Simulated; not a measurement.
Q: All-electron atom: Cm2+ in [Rn] 5f8. All-electron calculation, scalar-relativistic Kohn-Sham, PBE, spin-polarised, spherical densities, finite nucleus; open shells are filled with parallel spins first (spin-orbit coupling, left out, can overturn this in heavy ions); Fermi nuclear charge, rms radius 5.8153 fm; hard spherical wall at 6 bohr. Program: a radial shooting solver on a logarithmic mesh with Libxc functionals. Some entries of the table are withheld. Estimate them.

| orbital | occ. | eigenvalue (eV) | <r^2> (bohr^2) | r(max) (bohr) |
|---|---|---|---|---|
| 1s down | 1 | -128711.1 | 0.0002317 | 0.007511 |
| 1s up | 1 | -128711.1 | 0.0002317 | 0.007511 |
| 2s up | 1 | -24478.15 | 0.003441 | 0.04519 |
| 2s down | 1 | -24478.13 | 0.003441 | 0.04519 |
| 2p up | 3 | -20034.37 | 0.003149 | 0.03909 |
| 2p down | 3 | -20034.36 | 0.003148 | 0.03909 |
| 3s up | 1 | -6274.509 | 0.02205 | 0.1283 |
| 3s down | 1 | -6273.840 | 0.02205 | 0.1282 |
| 3p up | 3 | -5052.890 | 0.02404 | 0.1321 |
| 3p down | 3 | -5052.184 | 0.02404 | 0.1321 |
| 3d up | 5 | -4058.595 | 0.02010 | 0.1082 |
| 3d down | 5 | -4058.043 | 0.02009 | 0.1082 |
| 4s up | 1 | -1647.300 | 0.1008 | 0.2849 |
| 4s down | 1 | -1646.872 | 0.1008 | 0.2849 |
| 4p up | 3 | -1248.715 | 0.1189 | 0.3065 |
| 4p down | 3 | -1248.364 | 0.1189 | 0.3065 |
| 4d up | 5 | -870.5931 | 0.1291 | 0.3092 |
| 4d down | 5 | -870.2026 | 0.1290 | 0.3092 |
| 4f up | 7 | -478.7278 | 0.1250 | 0.2663 |
| 4f down | 7 | -478.0928 | 0.1249 | 0.2664 |
| 5s up | 1 | -382.6106 | 0.4217 | 0.5858 |
| 5s down | 1 | -380.5039 | 0.4198 | 0.5850 |
| 5p up | 3 | -257.1191 | 0.5401 | 0.6531 |
| 5p down | 3 | -254.3590 | 0.5372 | 0.6518 |
| 5d up | 5 | -131.1790 | 0.7407 | 0.7329 |
| 5d down | 5 | -127.8317 | 0.7369 | 0.7305 |
| 6s up | 1 | -67.5549 | 2.046 | 1.237 |
| 6s down | 1 | -64.3145 | 2.086 | 1.242 |
| 6p up | 3 | -38.0454 | 3.209 | 1.493 |
| 6p down | 3 | -35.6513 | 3.334 | 1.509 |
| 5f up | 7 | -18.0376 | 1.928 | 0.9266 |
| 5f down | 1 | -14.7441 | 2.121 | 0.9254 |
| 7s up | 0 | -14.6528 | 10.65 | (1) |
| 7s down | 0 | -13.9070 | 10.89 | (2) |
| 6d up | 0 | -13.3456 | 7.329 | 2.161 |
| 6d down | 0 | -12.2209 | 7.749 | 2.236 |
| 7p up | 0 | -7.9672 | 13.47 | (3) |
| 7p down | 0 | -7.3069 | 13.62 | (4) |

A: 
(1) 7s up r(max) (bohr): 2.982
(2) 7s down r(max) (bohr): 3.037
(3) 7p up r(max) (bohr): 3.619
(4) 7p down r(max) (bohr): 3.660

Timing: the calculation behind this took 0.51 s on one thread (processor not recorded).
